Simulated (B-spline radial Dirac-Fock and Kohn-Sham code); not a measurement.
Electron momentum distribution of Md²²⁺: Compton profiles

System: mendelevium as Md²²⁺ in the configuration [Xe] 4f14 5d10 6s1.

The run's input, task.json:

```json
{"items": [{
  "Z": 101,
  "q": 22,
  "cfg": [[1, 0, 2], [2, 0, 2], [2, 1, 6], [3, 0, 2], [3, 1, 6], [3, 2, 10], [4, 0, 2], [4, 1, 6], [4, 2, 10], [4, 3, 14], [5, 0, 2], [5, 1, 6], [5, 2, 10], [6, 0, 1]],
  "A": 258,
  "rrms": 5.8921,
  "do": ["scatter"],
  "s": [0.0, 0.05, 0.1, 0.15, 0.2, 0.25, 0.3, 0.35, 0.4, 0.45, 0.5, 0.6, 0.7, 0.8, 0.9, 1.0, 1.1, 1.2, 1.4, 1.6, 1.8, 2.0, 2.5, 3.0, 3.5, 4.0, 5.0, 6.0],
  "pz": [0, 0.1, 0.2, 0.3, 0.4, 0.5, 0.6, 0.8, 1.0, 1.2, 1.4, 1.6, 1.8, 2.0, 2.5, 3.0, 4.0, 5.0, 7.0, 10.0, 15.0, 20.0, 30.0, 40.0, 60.0, 100.0],
  "hv_scatter": [1000, 5000, 8047.8, 10000, 20000, 30000, 50000, 200000]
}]}
```

Run with: `python xray_run.py task.json out`

Calculated with a radial atomic solver, using the impulse approximation on Dirac-Fock densities. pz is in atomic units of momentum; subshell profiles are per electron, for a selection of subshells; open shells are spread over both j values by their weights.

| pz | J total | J 3d5/2 | J 4p3/2 | J 4f7/2 | J 6s1/2 |
| --- | --- | --- | --- | --- | --- |
| 0 | 4.839 | 0.0225 | 0.0689 | 0.0400 | 0.304 |
| 0.2 | 4.828 | 0.0225 | 0.0689 | 0.0400 | 0.297 |
| 0.3 | 4.815 | 0.0225 | 0.0689 | 0.0400 | 0.288 |
| 0.4 | 4.797 | 0.0225 | 0.0689 | 0.0400 | 0.276 |
| 0.5 | 4.775 | 0.0225 | 0.0689 | 0.0400 | 0.262 |
| 0.6 | 4.749 | 0.0225 | 0.0689 | 0.0400 | 0.245 |
| 0.8 | 4.687 | 0.0225 | 0.0689 | 0.0400 | 0.208 |
| 1 | 4.615 | 0.0225 | 0.0688 | 0.0400 | 0.169 |
| 1.2 | 4.536 | 0.0225 | 0.0688 | 0.0400 | 0.133 |
| 1.4 | 4.454 | 0.0225 | 0.0686 | 0.0400 | 0.103 |
| 1.6 | 4.369 | 0.0225 | 0.0684 | 0.0400 | 0.0796 |
| 1.8 | 4.281 | 0.0225 | 0.0682 | 0.0400 | 0.0638 |
| 2 | 4.188 | 0.0225 | 0.0678 | 0.0400 | 0.0546 |
| 2.5 | 3.927 | 0.0225 | 0.0663 | 0.0400 | 0.0486 |
| 3 | 3.619 | 0.0225 | 0.0640 | 0.0400 | 0.0473 |
| 4 | 2.949 | 0.0224 | 0.0566 | 0.0398 | 0.0275 |
| 5 | 2.411 | 0.0224 | 0.0462 | 0.0393 | 0.0111 |
| 7 | 1.814 | 0.0223 | 0.0242 | 0.0360 | 0.00789 |
| 10 | 1.217 | 0.0214 | 0.00740 | 0.0259 | 0.00193 |
| 15 | 0.6164 | 0.0175 | 0.00523 | 0.0101 | 0.000984 |
| 20 | 0.3582 | 0.0119 | 0.00284 | 0.00324 | 0.000287 |
| 30 | 0.1491 | 0.00393 | 0.000426 | 0.000321 | 0.000104 |
| 40 | 0.07331 | 0.00111 | 0.000365 | 3.91e-05 | 5.14e-05 |
| 60 | 0.02453 | 9.98e-05 | 0.000152 | 1.17e-06 | 4.70e-06 |
| 100 | 0.006140 | 2.26e-06 | 1.40e-05 | < 1e-6 | 2.74e-06 |

J(0) = 4.839. The 5d5/2 subshell gives the largest part, 13 %.

Mean momentum ⟨p⟩ by subshell (a.u.): 1s1/2 135, 2s1/2 47.9, 2p1/2 61.5, 2p3/2 46.2, 3s1/2 23.2, 3p1/2 27.6, 3p3/2 23.0, 3d3/2 27.6, 3d5/2 26.4, 4s1/2 12.6, 4p1/2 14.2, 4p3/2 12.3, 4d3/2 13.9, 4d5/2 13.4, 4f5/2 14.8, 4f7/2 14.6, 5s1/2 6.75, 5p1/2 7.33, 5p3/2 6.56, 5d3/2 7.00, 5d5/2 6.78, 6s1/2 4.20.
